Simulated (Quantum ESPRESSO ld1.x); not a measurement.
Cd, 48 electrons, occupied as [Kr] 4d8 5s2 5p2 (not the ground configuration).

All-electron calculation, Dirac Kohn-Sham, LDA (Slater exchange, VWN5 correlation), spin-unpolarised, spherical densities, point nucleus; open shells are shared between the two j in proportion to 2j + 1. Program: ld1.x of Quantum ESPRESSO 7.5.

Energy parts (eV):
| part | energy |
|---|---|
| total | -152110 |
| kinetic | 159472 |
| electron-nucleus | -368619 |
| Hartree | 61089 |
| exchange-correlation | -4052 |

Orbitals (lengths in bohr, moments of r in powers of bohr; r(90%) holds 90 % of the orbital's charge):
| orbital | occ. | eigenvalue (eV) | <r> | r(90%) | <r^4> | <r^2> |
|---|---|---|---|---|---|---|
| 1s1/2 | 2 | -26491.0 | 0.03042 | 0.0546 | 4.078e-06 | 0.001252 |
| 2s1/2 | 2 | -3945.08 | 0.1314 | 0.204 | 0.0007184 | 0.02041 |
| 2p1/2 | 2 | -3675.72 | 0.1113 | 0.182 | 0.0004656 | 0.01521 |
| 2p3/2 | 4 | -3483.56 | 0.1164 | 0.189 | 0.0005400 | 0.01653 |
| 3s1/2 | 2 | -746.176 | 0.3587 | 0.529 | 0.03323 | 0.1473 |
| 3p1/2 | 2 | -638.128 | 0.3498 | 0.527 | 0.03262 | 0.1423 |
| 3p3/2 | 4 | -603.794 | 0.3609 | 0.543 | 0.03670 | 0.1512 |
| 3d3/2 | 4 | -411.903 | 0.3328 | 0.527 | 0.03248 | 0.1319 |
| 3d5/2 | 6 | -404.916 | 0.3363 | 0.531 | 0.03371 | 0.1346 |
| 4s1/2 | 2 | -118.575 | 0.8719 | 1.26 | 1.108 | 0.8610 |
| 4p1/2 | 2 | -83.5072 | 0.9265 | 1.36 | 1.501 | 0.9819 |
| 4p3/2 | 4 | -77.4420 | 0.9561 | 1.41 | 1.706 | 1.046 |
| 4d3/2 | 3.2 | -23.0905 | 1.185 | 1.85 | 5.212 | 1.671 |
| 4d5/2 | 4.8 | -22.2903 | 1.200 | 1.87 | 5.500 | 1.714 |
| 5s1/2 | 2 | -10.2093 | 2.498 | 3.71 | 81.41 | 7.124 |
| 5p1/2 | 0.666667 | -4.0939 | 3.235 | 4.96 | 262.1 | 12.20 |
| 5p3/2 | 1.33333 | -3.6890 | 3.379 | 5.18 | 313.1 | 13.32 |

The highest occupied level is 5p3/2 at -3.689 eV. Summed over all electrons, <r^2> = 64.25 bohr^2, which gives a Langevin (diamagnetic) susceptibility term of -50.9 x 10^-6 cm^3/mol.

The calculation behind this took 1.2 s on one thread (processor not recorded).
